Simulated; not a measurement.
Species: Hs5+. Configuration: [Rn] 5f14 6d3.

All-electron calculation, Dirac Kohn-Sham, PBE, spin-unpolarised, spherical densities, finite nucleus; open shells fill j = l - 1/2 first; Fermi nuclear charge, rms radius 5.97 fm (estimated from 0.836 A^(1/3) + 0.57 fm). Program: a radial shooting solver on a logarithmic mesh with Libxc functionals.

Energy parts (eV):
part                       energy
total                 -1166172.92
kinetic                1601097.26
electron-nucleus      -3165002.84
Hartree                 415445.78
exchange-correlation    -17713.13

Orbitals (lengths in bohr, moments of r in powers of bohr):
orbital  occ.  eigenvalue (eV)       <r^4>
1s1/2       2        -173529.9   7.873e-08
2s1/2       2        -34679.02   9.692e-06
2p1/2       2        -33730.24   5.157e-06
2p3/2       4        -24898.28  0.00001385
3s1/2       2        -9229.840   0.0003470
3p1/2       2        -8771.123   0.0002824
3p3/2       4        -6653.905   0.0005761
3d3/2       4        -5934.097   0.0003495
3d5/2       6        -5555.810   0.0004208
4s1/2       2        -2615.263    0.006579
4p1/2       2        -2393.810    0.006393
4p3/2       4        -1799.729     0.01185
4d3/2       4        -1453.666     0.01140
4d5/2       6        -1354.045     0.01329
4f5/2       6        -898.8347     0.01128
4f7/2       8        -869.9940     0.01212
5s1/2       2        -689.8574     0.09903
5p1/2       2        -593.2267      0.1099
5p3/2       4        -428.6364      0.2048
5d3/2       4        -287.6333      0.2848
5d5/2       6        -263.8687      0.3368
6s1/2       2        -159.9054       1.916
6p1/2       2        -127.1671       2.647
5f5/2       6        -101.2178      0.9211
5f7/2       8         -96.6980       1.023
6p3/2       4         -95.6507       5.503
6d3/2       3         -57.8016       14.51
6d5/2       0         -54.9255       17.30
7s1/2       0         -52.8708       41.42
7p1/2       0         -43.8716       63.73
7p3/2       0         -37.4994       110.4

The highest occupied level is 6d3/2 at -57.802 eV. For comparison, the ionisation energy in NIST's Atomic Spectra Database is 64.0 eV (semi-empirical). In exact Kohn-Sham theory the highest level is minus the ionisation energy, but local and semilocal functionals leave it too shallow, through self-interaction and a potential that decays too fast; potentials with the right tail come closer. The density falls to 0.001 e/bohr^3 at r = 3.19 bohr. The electron density at the nucleus is 2.46e+07 e/bohr^3.

Beside tabulated values, note that spin-unpolarised runs miss the spin-polarisation part of the exchange energy of open shells.

Cost: the run behind this took 0.29 s (wall time) on one thread (processor not recorded).
